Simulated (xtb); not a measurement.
C2H3S, doublet, at a GFN2-xTB geometry; GFN2-xTB run with xtb.

xtb was given this input:
```
$ xtb mol.xyz --gfn 2 --uhf 1 --hess --json

# file mol.xyz
6

C      0.05294100    -0.72357840    -0.77568242
S     -0.04899591    -0.07457410     0.80861060
C     -0.03531601     0.72953333    -0.83481913
H      0.83595114    -1.37166937    -1.11628781
H      0.82720979     1.35163118    -1.06004096
H     -0.98497645     1.17749431    -1.09843144
```

The log (banner, timings and long lists left out):

```
   ID    Z sym.   atoms
    1    6 C      1, 3
    2   16 S      2
    3    1 H      4-6

           -------------------------------------------------
          |                Calculation Setup                |
           -------------------------------------------------

           -------------------------------------------------
          |                 G F N 2 - x T B                 |
           -------------------------------------------------

          ...................................................
          :                      SETUP                      :
          :.................................................:
          :  # basis functions                  21          :
          :  # atomic orbitals                  20          :
          :  # shells                           10          :
          :  # electrons                        17          :
          :  max. iterations                   250          :
          :  Hamiltonian                  GFN2-xTB          :
          :  restarted?                      false          :
          :  GBSA solvation                  false          :
          :  PC potential                    false          :
          :  electronic temp.          300.0000000     K    :
          :  accuracy                    1.0000000          :
          :  -> integral cutoff          0.2500000E+02      :
          :  -> integral neglect         0.1000000E-07      :
          :  -> SCF convergence          0.1000000E-05 Eh   :
          :  -> wf. convergence          0.1000000E-03 e    :
          :  Broyden damping             0.4000000          :
          :  net charge                          0          :
          :  unpaired electrons                  1          :
          ...................................................

 iter      E             dE          RMSdq      gap      omega  full diag
   1     -9.0310021 -0.903100E+01  0.501E+00    3.01       0.0  T
   2     -9.0405997 -0.959758E-02  0.228E+00    2.92       1.0  T
   3     -9.0398516  0.748114E-03  0.169E+00    2.78       1.0  T
   4     -9.0439660 -0.411449E-02  0.541E-01    2.90       1.0  T
   5     -9.0439773 -0.112933E-04  0.334E-01    2.82       1.0  T
   6     -9.0441960 -0.218694E-03  0.497E-02    2.86       1.0  T
   7     -9.0441961 -0.118479E-06  0.157E-02    2.86       2.6  T
   8     -9.0441962 -0.838020E-07  0.489E-03    2.86       8.3  T
   9     -9.0441962 -0.156623E-07  0.112E-03    2.86      36.6  T
[...]
         :: total energy              -8.946788200729 Eh    ::
[...]
          :  symmetry                               c1      :
          :  rotational number                       1      :
          :  scaling factor                  1.0000000      :
          :  rotor cutoff                   50.0000000 cm⁻¹ :
          :  imag. cutoff                  -20.0000000 cm⁻¹ :
          :.................................................:

    mode    ω/cm⁻¹     T·S(HO)/kcal·mol⁻¹    T·S(FR)/kcal·mol⁻¹   T·S(vib)
   ------------------------------------------------------------------------
   ------------------------------------------------------------------------

   temp. (K)  partition function   enthalpy   heat capacity  entropy
                                   cal/mol     cal/K/mol   cal/K/mol   J/K/mol
 298.15  VIB   1.16                  329.485      4.397      1.396
         ROT  0.170E+05              888.752      2.981     22.336
         INT  0.197E+05             1218.238      7.378     23.732
         TR   0.440E+27             1481.254      4.968     38.133
         TOT                        2699.4917    12.3457    61.8655   258.8454

       T/K    H(0)-H(T)+PV         H(T)/Eh          T*S/Eh         G(T)/Eh
   ------------------------------------------------------------------------
    298.15    0.430191E-02    0.448624E-01    0.293943E-01    0.154681E-01
   ------------------------------------------------------------------------

         :::::::::::::::::::::::::::::::::::::::::::::::::::::
         ::                  THERMODYNAMIC                  ::
         :::::::::::::::::::::::::::::::::::::::::::::::::::::
         :: total free energy          -8.931320140887 Eh   ::
         ::.................................................::
         :: total energy               -8.946788200745 Eh   ::
         :: zero point energy           0.040560460371 Eh   ::
         :: G(RRHO) w/o ZPVE           -0.025092400513 Eh   ::
         :: G(RRHO) contrib.            0.015468059858 Eh   ::
         :::::::::::::::::::::::::::::::::::::::::::::::::::::

           -------------------------------------------------
          | TOTAL ENERGY               -8.946788200745 Eh   |
          | TOTAL ENTHALPY             -8.901925826572 Eh   |
          | TOTAL FREE ENERGY          -8.931320140887 Eh   |
          | GRADIENT NORM               0.000029110012 Eh/α |
          | HOMO-LUMO GAP               2.858419899388 eV   |
           -------------------------------------------------

normal termination of xtb
```
